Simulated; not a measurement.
`CN(C)B(F)F` + `C[SeH]` → `C[Se]B(F)F` + `CNC` at 600 K and 1 bar (ligand exchange at a B–N bond).

Isolated molecules relaxed with PBE0-D4/def2-TZVP; ΔE leaves out vibrations. CCSD(T)/CBS adds triple-zeta CCSD(T) − MP2 to the extrapolated MP2 energy (def2 sets, frozen cores). For Se outer-core shells are correlated without core-valence functions, which leaves a few kJ/mol of doubt a bond. Scalar relativity is left out up to krypton. One conformer a species, not always the lowest.

```
     species  CCSD(T)/CBS energy (Eh)  H − E (kJ/mol)  S (J/(mol·K))
`CN(C)B(F)F`               -358.96075           307.0          425.7
    `C[SeH]`              -2441.15625           149.5          312.9
`C[Se]B(F)F`              -2665.08866           177.8          421.1
       `CNC`               -135.00321           284.6          333.5
```

H − E and S are ideal-gas, rigid-rotor, harmonic terms from PBE0-D4/def2-TZVP, for one conformer and one mirror image of each species. 1 Eh = 2625.50 kJ/mol, R = 8.31446 J/(mol·K).

By hand: ΔE, ΔH, ΔS and ΔG.

ΔE = (-2665.08866) + (-135.00321) − (-358.96075) − (-2441.15625) = 0.02513 Eh = 66.0 kJ/mol. Δ(H − E) = 177.8 + 284.6 − 307.0 − 149.5 = 5.9, so ΔH = 71.9 kJ/mol. ΔS = 421.1 + 333.5 − 425.7 − 312.9 = 16.0 J/(mol·K). ΔG = 71.9 − 600 × (16.0)/1000 = 62.3 kJ/mol.

By hand: the equilibrium constant, and the temperature at which ΔG would vanish if ΔH and ΔS stayed fixed.

log₁₀ K = −ΔG/(RT ln 10) = -5.4. ΔG = 0 at ΔH/ΔS = 4494 K, far beyond where these terms or the molecules hold.

ΔH outweighs TΔS. A doubt of 5 kJ/mol in ΔE shifts log₁₀ K by 0.4 here. Other conformers and mirror images would add mixing entropy, several J/(mol·K) or more a flexible species. These are equilibria of isolated gas molecules and say nothing of rates. Largest T1 diagnostic: 0.011 (customary marks: 0.02 for closed shells, 0.045 for open ones).

Wall-clock times of runs on species here (6 to 12 atoms): PBE0-D4/def2-TZVP relaxation (4 runs), 9.5 to 30 s each; PBE0-D4/def2-TZVP vibrational analysis (4 runs), 43 s to 3.2 min each. They ran on 2 to 4 threads of Arm Neoverse V1 (where recorded). Some hosts were shared with other jobs. The program was a development build.
